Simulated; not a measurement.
Start from `CB(F)[SiH3]` and change one atom or group to get `CB(F)[NH][AlH2]`.

PBE0-D4/def2-TZVP geometries, multiplicity 1. Each molecule was computed in one conformer, which needn't be the lowest.

```
                               property  `CB(F)[SiH3]`
  LUMO energy (ωB97M-V/def2-TZVPP) / eV           0.79
  HOMO–LUMO gap (B3LYP/def2-TZVPP) / eV           6.34
     HOMO energy (PBE0/def2-TZVPP) / eV          -7.95
HOMO–LUMO gap (ωB97M-V/def2-TZVPP) / eV          10.91
   HOMO–LUMO gap (PBE0/def2-TZVPP) / eV           6.73
      HOMO energy (PBE/def2-TZVPP) / eV          -6.65
```

Task: What does the change do to each property? (An estimate is asked.)

Result: the program gave:
```tsv
property	`CB(F)[NH][AlH2]`	shift
LUMO energy (ωB97M-V/def2-TZVPP) / eV	1.34	0.55
HOMO–LUMO gap (B3LYP/def2-TZVPP) / eV	7.16	0.82
HOMO energy (PBE0/def2-TZVPP) / eV	-7.71	0.24
HOMO–LUMO gap (ωB97M-V/def2-TZVPP) / eV	11.28	0.37
HOMO–LUMO gap (PBE0/def2-TZVPP) / eV	7.57	0.84
HOMO energy (PBE/def2-TZVPP) / eV	-6.45	0.20
```

With PBE0 the HOMO rises by 0.24 eV and the LUMO rises by 1.08 eV, so the gap widens by about 0.84 eV. PBE moves the HOMO by 0.20 eV and ωB97M-V by 0.18 eV.

B3LYP here is the variant with VWN-RPA as its local correlation; programs differ in this.

Positive LUMOs are unbound, so they and the gaps depend on the basis.

Wall times of runs on species here (10 to 11 atoms): PBE0-D4/def2-TZVPP single point (2 runs), 2 to 3.4 s each; B97M-V/def2-TZVPP single point (2 runs), 7 to 12 s each; PBE0-D4/def2-TZVP relaxation (2 runs), 18 to 29 s each; PBE0-D4/def2-TZVP vibrational analysis (2 runs), 1.7 to 2.4 min each. They ran on 2 to 4 threads of Arm Neoverse V2 (where recorded). Some hosts were shared with other jobs. The program was a development build.
